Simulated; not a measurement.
Energy difference R1 + R2 → P1, each structure at its B3LYP-D3(BJ)/def2-TZVP stationary point, reached from a drawn start (curvature not checked).
R1: C3H9Ga (SMILES [CH3][Ga]([CH3])[CH3]), charge 0, multiplicity 1.
P1, C3H11GaO (SMILES O.[CH3][Ga]([CH3])[CH3]) (charge 0, multiplicity 1):
| atom | x (Å) | y (Å) | z (Å) |
|---|---|---|---|
| Ga | 0.1291 | 0.0191 | -0.2708 |
| C | -0.1128 | 1.9987 | -0.0867 |
| C | 1.9692 | -0.7344 | -0.3756 |
| C | -1.4181 | -1.0720 | -0.9243 |
| H | 0.0659 | 2.4899 | -1.0469 |
| H | 0.5952 | 2.4302 | 0.6256 |
| H | -1.1262 | 2.2650 | 0.2242 |
| H | 2.3674 | -0.6233 | -1.3877 |
| H | 1.9790 | -1.7985 | -0.1327 |
| H | 2.6501 | -0.2195 | 0.3046 |
| H | -1.4463 | -1.0673 | -2.0171 |
| H | -1.3378 | -2.1174 | -0.6148 |
| H | -2.3775 | -0.6788 | -0.5785 |
| O | -0.3084 | -0.3971 | 1.9377 |
| H | -1.1059 | -0.9390 | 1.9839 |
| H | -0.5231 | 0.4444 | 2.3592 |
R2: H2O (SMILES O), charge 0, multiplicity 1.

P less R. No zero-point or thermal terms; no spin–orbit coupling. One arrangement of each flexible species, with no search for the lowest. No counterpoise correction.

Correlated levels freeze the cores. In cc and def2 sets filled d and f shells under p-block atoms count as core.

Codes used: the program. Each number belongs to the level named beside it.

Total energies in hartree:

```tsv
structure	PBE/def2-TZVPPD	B3LYP/def2-TZVPPD	CCSD(T)/aug-cc-pVDZ
R1	-2044.170470	-2044.706383	-2042.678143
P1	-2120.567015	-2121.187113	-2118.971526
R2	-76.383563	-76.469448	-76.273845
```

Problem. Work out the reaction energy at each level in meV (1 hartree = 27211.38625 meV), and say how far PBE/def2-TZVPPD lies from CCSD(T)/aug-cc-pVDZ.

Solution. 
- PBE/def2-TZVPPD: (-2120.567015) − (-2044.170470) − (-76.383563) = -0.012982 hartree = -353.3 meV
- B3LYP/def2-TZVPPD: (-2121.187113) − (-2044.706383) − (-76.469448) = -0.011282 hartree = -307.0 meV
- CCSD(T)/aug-cc-pVDZ: (-2118.971526) − (-2042.678143) − (-76.273845) = -0.019538 hartree = -531.7 meV
PBE/def2-TZVPPD less CCSD(T)/aug-cc-pVDZ: 178.4 meV. CCSD(T)/aug-cc-pVDZ is the level counted from, the highest shown, and no exact or measured value.
